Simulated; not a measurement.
The numbers below are computed, except where a source is named.
All-electron atom: Rn78+ in [He] 2s2 2p4. Code: a radial shooting solver on a logarithmic mesh with Libxc functionals. Model: scalar-relativistic Kohn-Sham, SCAN, spin-polarised, spherical densities, finite nucleus; open shells are filled with parallel spins first (spin-orbit coupling, left out, can overturn this in heavy ions); meta-GGA in the generalised Kohn-Sham scheme; Fermi nuclear charge, rms radius 5.6915 fm.

Normalised radial functions P(r) = r R(r), r in bohr:

```
   r/bohr * 1s up, o 2p down (the largest magnitude, 7.18, reaches the edge; | marks zero, & curves that meet)
0.0009274 o                  *
 0.001124 o                    *
 0.001351 o                       *
 0.001637 |o                         *
 0.001967 |o                             *
 0.002365 |o                                *
 0.002865 |o                                    *
 0.003444 | o                                       *
 0.004173 | o                                           *
 0.005016 |  o                                             *
 0.006029 |   o                                               *
 0.007306 |     o                                               *
 0.008781 |      o                                               *
  0.01064 |         o                                           *
  0.01279 |           o                                       *
  0.01537 |              o                                *
  0.01863 |                  o                       *
  0.02239 |                     o             *
  0.02713 |                         o *
  0.03261 |                   *        o
   0.0392 |            *                 o
   0.0475 |       *                      o
  0.05709 |   *                        o
  0.06917 | *                      o
  0.08315 |*                  o
  0.09995 *             o
   0.1211 *       o
   0.1456 *   o
   0.1764 * o
    0.212 *o
```

1s up: eigenvalue -107346 eV, 0 radial nodes, <r> = 0.0150 bohr, 90 % of the charge inside 0.0276 bohr. 2p down: eigenvalue -23160 eV, 0 radial nodes, <r> = 0.0564 bohr, 90 % of the charge inside 0.0916 bohr.

Cost: the run behind this took 0.09 s of wall time on one thread (processor not recorded).
